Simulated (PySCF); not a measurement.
Calculation: PBE-D3(BJ)/def2-TZVP // B3LYP-D3(BJ)/def2-TZVP (PySCF 2.14.0). Gas-phase values, no solvent. 

Reference species (SMILES): `B[N]` (neutral, multiplicity 3).

- highest occupied spin orbital = -6.73 eV
- dipole moment = 1.35 D

Changed species: `C[N]` (multiplicity 3; the reference has multiplicity 3).

Q: Give the shifts of the highest occupied spin orbital and dipole moment.

A: the highest occupied spin orbital rises by 0.49 eV, to -6.24 eV; the dipole moment goes up by 0.90 D, to 2.25 D.
